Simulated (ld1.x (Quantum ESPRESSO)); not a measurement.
In: PAW pseudisation with PBEsol, scalar-relativistic reference atom.

```json
{
 "Element": "In",
 "Generator": "ld1.x (Quantum ESPRESSO) 7.5",
 "Type": "PAW",
 "Functional": "PBEsol",
 "Relativity": "scalar-relativistic",
 "Frozen core": "[Kr] 4d10",
 "Valence charge": "3",
 "Reference configuration": "5s1 5p2",
 "Partial waves": "5s (bound): rcut 1.70, rcutus 2.35 bohr; 5s channel at 1 Ry: rcut 1.70, rcutus 2.35 bohr; 5p (bound): rcut 1.90, rcutus 2.05 bohr; 5p channel at 4.1 Ry: rcut 1.90, rcutus 2.05 bohr; 5d channel at 0.05 Ry: rcut 1.75, rcutus 2.45 bohr; 5d channel at 1.05 Ry: rcut 1.75, rcutus 2.45 bohr",
 "Local potential": "all-electron potential smoothed inside 2.15 bohr (lloc = -1)",
 "Core correction": "Bessel-smoothed model core inside 1.85 bohr",
 "Augmentation charge": "BESSEL, radius 1.75 bohr"
}
```

All-electron outer shells of the reference configuration (PBEsol, scalar-relativistic, ld1.x):

```json
{"shell": "4p", "level (eV)": "-79.70", "outermost node (bohr)": "0.42", "outermost maximum (bohr)": "0.82"}
{"shell": "4d", "level (eV)": "-20.21", "outermost node (bohr)": "0.40", "outermost maximum (bohr)": "0.94"}
{"shell": "5s", "level (eV)": "-9.25", "outermost node (bohr)": "1.02", "outermost maximum (bohr)": "2.13"}
{"shell": "5p", "level (eV)": "-3.24", "outermost node (bohr)": "1.14", "outermost maximum (bohr)": "2.78"}
```

Q: Is a potential produced?

A: No. ld1.x (Quantum ESPRESSO) 7.5 stopped with "new_paw_hamiltonian: negative rho": the spherical valence density built from the smooth waves and the augmentation charge turned negative at some radius.

Run time: the run behind this lasted 0.14 s of wall time on one thread (processor not recorded).
